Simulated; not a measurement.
Dispersion coefficients C6 (hartree bohr^6) between ground-configuration atoms and ions, from the Casimir-Polder integral (3/pi) of alpha_A(iw) alpha_B(iw). Method: non-relativistic Kohn-Sham, LDA (Slater exchange, Perdew-Wang correlation), spin-polarised, spherical densities, point nucleus; open shells are filled with parallel spins first (spin-orbit coupling, left out, can overturn this in heavy ions); computed with a radial shooting solver on a logarithmic mesh with Libxc functionals. Response by self-consistent Sternheimer equations with the Hartree and adiabatic LDA kernel. For heavy and open-shell atoms this level of theory can miss by tens of per cent.

| C6 | N | Ni | Yb+ | K | V2+ | No2+ |
|---|---|---|---|---|---|---|
| N | 28.01 |  |  |  |  |  |
| Ni | 93.94 | 366.9 |  |  |  |  |
| Yb+ | 113.7 | 467.6 | 620.5 |  |  |  |
| K | 199.9 | 935.9 | 1334 | 3308 |  |  |
| V2+ | 19.70 | 62.02 | 74.92 | 125.2 | 14.74 |  |
| No2+ | 38.11 | 113.9 | 136.4 | 216.6 | 29.43 | 59.81 |

Static polarisabilities (bohr^3): N ([He] 2s2 2p3) 8.192, Ni ([Ar] 3d8 4s2) 46.26, Yb+ ([Xe] 4f14 6s1) 76.57, K ([Ar] 4s1) 259.9, V2+ ([Ar] 3d3) 4.885, No2+ ([Rn] 5f14) 7.883. The combination rule 2 Ca Cb / ((alpha_b/alpha_a) Ca + (alpha_a/alpha_b) Cb) gives 115.1 for Yb+-No2+, against 136.4 from the integral.

Cost: 6 timed runs behind this took 0.21 to 1.9 s of wall time each (median 0.62 s), on one thread (processor not recorded).
